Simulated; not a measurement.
Kinetic energies: the exact non-interacting value of the Kohn-Sham orbitals and orbital-free approximations, in hartree. Species: Xe [Xe]; Ac+ [Rn] 7s2. Method: non-relativistic Kohn-Sham, PBE, spin-polarised, spherical densities, point nucleus; computed with a radial shooting solver on a logarithmic mesh with Libxc functionals. Every spin shell is full or empty, so the densities are truly spherical. Functionals are evaluated on that one density, not self-consistently.

functional         Xe      Ac+
exact         7231.63  23720.9
Thomas-Fermi   6856.5    22666
TF + vW        9786.7    30768
TF + vW/9      7182.1    23567
TF + vW/5      7442.6    24287
APBEK          7239.2    23735
revAPBEK       7251.5    23766
PG1            8287.3    26547
Ernzerhof      7201.2    23613

Run times: of two timed runs behind this, the shorter took 0.2 s of wall time and the longer 0.3 s, on one thread (processor not recorded).
